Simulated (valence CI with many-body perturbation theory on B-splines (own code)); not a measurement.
# Bh44+: key properties

Method: relativistic CI+MBPT: three valence electrons over a frozen Dirac-Fock core [Kr] 4d10 4f14, a basis of 9 s, 9 p, 8 d, 6 f, 3 g, 1 h functions for each j, with the one-electron correlation potential Σ1, the two-electron term Σ2, the three-electron term Σ3, Breit, model QED; selected CI, second order for the rest, scaled by the run's own slope (own B-spline code, finite nucleus).

No measured spectrum was set against this ion. As an estimate, large intervals hold to a few tenths of a per cent, small ones and those within an open d or f shell to about a per cent. The list stops below the first excitations out of the core. The start configuration was taken from a lighter ion of the sequence.

Levels are named by their leading jj configuration (3d3/2^4 stands for four electrons in 3d with j = 3/2), which in mixed levels can hold well under half, so a name can repeat and another be missing.

Rates and lifetimes use the calculated energies. Strong lines usually hold to 10 to 20 %, long lifetimes can be off by a factor of two.

Question: What is the ground level?

Answer: (5s^2 5p1/2) J=1/2, composition 100 % 5s2 5p 2P°, g = 0.659.

Question: Among levels below 2716500 cm⁻¹, which E1 lines absorb most strongly from the ground level?

Answer: to (5s 5p1/2 5p3/2) J=3/2 at 4.046 nm, f = 0.893; to (5s 5p1/2 5p3/2) J=1/2 at 4.037 nm, f = 0.668; to (5s 5p1/2^2) J=1/2 at 12.24 nm, f = 0.127.

Question: How well does LS coupling describe the low levels?

Answer: Among the lowest 7 levels the leading LS term, summed over configurations, holds 76 % on average. For single configurations the figures are 75 % in LS and 99 % in jj coupling. Terms mix most in the J = 1/2 level at 817210 cm⁻¹, where the leading one holds 50 %.

Question: What is the ionisation energy?

Answer: 1937.6 eV.

Question: Name the longest-lived excited levels whose lifetime is computed, and their main decay.

Answer: (5s^2 5p3/2) J=3/2 at 1618200 cm⁻¹ lives 7.17 ns, mostly by E1 to (5s 5p1/2^2) J=1/2.

Timing: the calculation behind this took 76 s of wall time on one thread of Arm Neoverse V2. The host was shared with other jobs.
